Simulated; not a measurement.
Coupled-cluster diagnostics for Cu(CO)(SH) (CHCuOS).

Geometry of the singlet (r2SCAN-D4/def2-SVP):

Cartesian coordinates in Å:
```
Cu 0.0213 0.2543 0.1000
C 1.6801 -0.4083 0.0219
O 2.7330 -0.8440 -0.0334
S -1.9441 1.0671 0.2043
H -2.4903 -0.0691 -0.2928
```

Correlated methods freeze 16 core orbitals.

(1) Estimate the CCSD(T) correlation energy, the shares of MP2 and (T), T1 and the reference's ⟨S²⟩ for: charge 0, singlet, own geometry in def2-TZVPP; charge 1, doublet, vertical in def2-TZVPP; and the rough time on 4 threads of Arm Neoverse V2 on a shared host.

Results:

(1) 
```csv
state,basis,correlation (eV),MP2 share (%),(T) share (%),T1,⟨S²⟩ (pure),wall time
"charge 0, singlet, own geometry",def2-TZVPP,-29.512,101.5,5.1,0.028,0.00 (0.00),33 s
"charge 1, doublet, vertical",def2-TZVPP,-28.188,101.0,4.8,0.026,0.76 (0.75),6.9 min
```
Customary marks for T1 are 0.02 (closed shells), 0.045 (open shells) and about 0.05 (3d metals). T1 exceeds 0.02 in 2 of 2 rows and 0.045 in 0; the higher it lies, the less the single-reference result can be trusted.
